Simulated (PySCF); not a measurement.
## How the method moves the HOMO and LUMO of `C=C(C)O[SiH3]`

Compound: C₃H₈OSi.
Z-matrix (Å and degrees, PBE0-D3(BJ)/def2-SVP geometry), rows numbered from 1:
```
C 
C   1  1.3399
C   2  1.4923  1  124.75
O   2  1.3577  1  123.89  3   179.85
Si  4  1.6801  2  126.98  1    -1.92
H   1  1.0899  2  120.25  3     0.14
H   1  1.0931  2  122.34  3   179.97
H   3  1.1014  2  109.91  1  -122.06
H   3  1.1019  2  109.82  1   120.54
H   3  1.0970  2  111.70  1    -0.71
H   5  1.4933  4  110.68  2   -58.62
H   5  1.4861  4  105.13  2  -177.94
H   5  1.4932  4  110.64  2    62.65
```

Basis pcSseg-2 throughout (PySCF), one geometry. Isolated species at its PBE0-D3(BJ)/def2-SVP geometry (one conformer only).

How do the orbital energies, the gap and the dipole change with the method?

| method | kind | HOMO (eV) | LUMO (eV) | gap (eV) | μ (D) | SCF cycles |
| --- | --- | --- | --- | --- | --- | --- |
| BLYP | GGA | -5.49 | -0.66 | 4.82 | 0.07 | 16 |
| OPBE | GGA | -5.56 | -0.60 | 4.96 | 0.07 | 16 |
| B97-D | GGA | -5.58 | -0.61 | 4.96 | 0.08 | 16 |
| PBE | GGA | -5.63 | -0.78 | 4.84 | 0.07 | 16 |
| KT3 | GGA | -5.63 | -0.82 | 4.81 | 0.06 | 16 |
| KT2 | GGA | -5.64 | -0.88 | 4.75 | 0.06 | 16 |
| BP86 | GGA | -5.72 | -0.77 | 4.95 | 0.08 | 16 |
| LDA | LDA | -5.80 | -1.01 | 4.79 | 0.06 | 14 |
| B97-2 | global hybrid | -6.51 | 0.07 | 6.59 | 0.09 | 14 |
| B3LYP | global hybrid | -6.56 | -0.18 | 6.38 | 0.10 | 14 |
| PBE0 | global hybrid | -6.77 | 0.04 | 6.81 | 0.08 | 14 |
| mPW1PW91 | global hybrid | -6.79 | 0.03 | 6.82 | 0.09 | 14 |
| BHandHLYP | global hybrid | -7.79 | 0.78 | 8.57 | 0.14 | 13 |
| CAM-B3LYP | range-separated hybrid | -8.11 | 0.90 | 9.01 | 0.12 | 13 |
| wB97X-D | range-separated hybrid | -8.62 | 1.75 | 10.37 | 0.09 | 13 |
| HF | Hartree–Fock | -9.32 | 2.57 | 11.88 | 0.15 | 11 |
| LC-wPBE | range-separated hybrid | -9.47 | 2.04 | 11.50 | 0.13 | 14 |

The HOMO spans 3.98 eV, from BLYP down to LC-wPBE, and the gap runs from 4.75 eV (KT2) to 11.88 eV (HF). Over the methods BLYP (0 %), OPBE (0 %), B97-D (0 %), PBE (0 %), KT3 (0 %), KT2 (0 %), BP86 (0 %), LDA (0 %), B97-2 (21 %), B3LYP (20 %), PBE0 (25 %), mPW1PW91 (25 %), BHandHLYP (50 %), HF (100 %), a straight line through the gap against the share of exact exchange rises by 0.71 eV for each 10 % (correlation coefficient 0.998). The dipole ranges from 0.06 D (LDA) to 0.15 D (HF). This basis has no diffuse functions.

Time and hardware: 17 timed runs behind this (inputs of 13 atoms) took 21 to 59 s of wall time each (median 50 s), on one thread of Arm Neoverse V1 or Arm Neoverse V2. Of these: HF/pcSseg-2 NMR shielding, 21 s; PBE0/pcSseg-2 NMR shielding, 37 s; LDA/pcSseg-2 NMR shielding, 42 s; KT3/pcSseg-2 NMR shielding, 53 s; B97-D/pcSseg-2 NMR shielding, 54 s; LC-wPBE/pcSseg-2 NMR shielding, 59 s. Each time covers all that its run computed. The hosts were shared, so the times are rough.
